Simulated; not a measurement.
Values are calculated unless marked as measured or tabulated.
All-electron atom: Th2+ in [Rn] 5f0.5 6d1.5 (fractional occupations, a model configuration). Code: a radial shooting solver on a logarithmic mesh with Libxc functionals. Model: scalar-relativistic Kohn-Sham, PBE, spin-unpolarised, spherical densities, finite nucleus; Fermi nuclear charge, rms radius 5.7848 fm.

Unscreened Slater integrals over Kohn-Sham orbitals (hartree).

integral,value
"F0(6d,6d)",0.32130
"F2(6d,6d)",0.17191
"F4(6d,6d)",0.11508
"F0(6d,5f)",0.38379
"F2(6d,5f)",0.14487
"F4(6d,5f)",0.082370
"G1(6d,5f)",0.10520
"G3(6d,5f)",0.075195
"G5(6d,5f)",0.055692
"F0(6d,6p)",0.37338
"F2(6d,6p)",0.17703
"G1(6d,6p)",0.18901
"G3(6d,6p)",0.11923
"F0(6d,6s)",0.38890
"G2(6d,6s)",0.092241
"F0(5f,5f)",0.57374
"F2(5f,5f)",0.27937
"F4(5f,5f)",0.17955
"F6(5f,5f)",0.13069
"F0(5f,6p)",0.51139
"F2(5f,6p)",0.24322
"G2(5f,6p)",0.18530
"G4(5f,6p)",0.13288
"F0(5f,6s)",0.57481
"G3(5f,6s)",0.19834
"F0(6p,6p)",0.47864
"F2(6p,6p)",0.26247
"F0(6p,6s)",0.52078
"G1(6p,6s)",0.32708
"F0(6s,6s)",0.58257

Derived for the open shells (J is the average intra-shell exchange parameter used in DFT+U). 5f: F4/F2 = 0.643, F6/F2 = 0.468, J = (286 F2 + 195 F4 + 250 F6)/6435 = 0.02293 hartree. 6d: Racah B = F2/49 - 5 F4/441 = 0.002204 hartree, C = 35 F4/441 = 0.009133 hartree, C/B = 4.14, F4/F2 = 0.669, J = (F2 + F4)/14 = 0.02050 hartree.

Time and hardware: the run behind this took 0.19 s on one thread (processor not recorded).
